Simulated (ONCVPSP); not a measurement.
## Transferability test, ONCV potential for neptunium

neptunium, optimised norm-conserving Vanderbilt (ONCV), made with ONCVPSP 4.0.1 (Wu-Cohen, scalar-relativistic). Core [Xe] 4f14 5d10, reference 5f4 6s2 6p6 6d1 7s1 (charge +1). Waves: 6s+7s: rc 2.35 bohr, ncon 4, nbas 8, qcut 5 1/bohr, 2 projectors; 6p: rc 2.50 bohr, ncon 5, nbas 9, qcut 5.6 1/bohr, 1 projector; 6d: rc 4.00 bohr, ncon 3, nbas 8, qcut 3.1 1/bohr, 1 projector; 5f: rc 1.30 bohr, ncon 4, nbas 8, qcut 8.9 1/bohr, 2 projectors, debl 3.3 Ha. Local part: polynomial inside 1.10 bohr (lpopt 5, dvloc0 0 Ha). Core correction: Teter function, fcfact 3.25, rcfact 1.05.

Energies are relative to the spin-unpolarised reference configuration 5f4 6s2 6p6 6d1 7s1; without spin polarisation the order of configurations can differ from experiment.

| valence configuration | charge | ΔE all-electron (eV) | error AE − PS (meV) |
| --- | --- | --- | --- |
| 5f4 6s2 6p6 6d1 7s2 | 0 | -6.853 | +2.0 |
| 5f4 6s2 6p6 6d1 7s0 | +2 | 12.189 | -18 |
| 5f4 6s2 6p6 6d0 7s0 | +3 | 30.505 | +73 |
| 5f3 6s2 6p6 6d1 7s2 | +1 | 2.742 | +48 |

Note: ghosts flagged at negative energy: s at -257.0 eV, p at -147.1 eV, d at -33.8 eV; no localised positive-energy state flagged. A true bound ghost makes a file unfit for plane-wave use.

The ONCVPSP run behind this took 4.8 s of wall time on one thread (processor not recorded).
